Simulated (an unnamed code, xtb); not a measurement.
Dimer: GeH3I (SMILES [GeH3][I]) (first 5 atoms) with CH4 (SMILES C); geometry from B3LYP-D3(BJ)/def2-TZVP.
(charge 0, multiplicity 1):
```xyz
10

Ge    -0.966     1.136     0.758
I      0.217    -0.997     0.051
H      0.068     2.028     1.454
H     -1.509     1.798    -0.514
H     -2.100     0.742     1.710
C      0.092    -0.030     4.282
H      0.472    -0.619     3.448
H      0.471    -0.438     5.218
H      0.422     1.004     4.179
H     -0.996    -0.066     4.286
```

Interaction energies are E(AB) − E(A) − E(B) at the monomers' geometry in the complex; basis-set methods are counterpoise corrected.

Cores are frozen in the correlated methods. Filled d and f shells under p-block atoms count as core. CBS: X⁻³ extrapolation of the correlation energy, Hartree–Fock from the larger set.

Run with the unnamed code; xtb for the GFN methods. Values without a source in brackets are computed. In def2 rows elements past Kr take small-core potentials, without spin–orbit coupling.

**Question.** Predict the interaction energy from GFN1-xTB.

**Answer.** -60 meV

**Question.** Estimate the interaction energy that GFN-FF returns for this input.

**Answer.** -42 meV

**Question.** Estimate the interaction energy that MP2/CBS(def2-TZVPPD, def2-QZVPPD) + ΔCCSD(T)/def2-SVPD returns for this input.

**Answer.** -50 meV
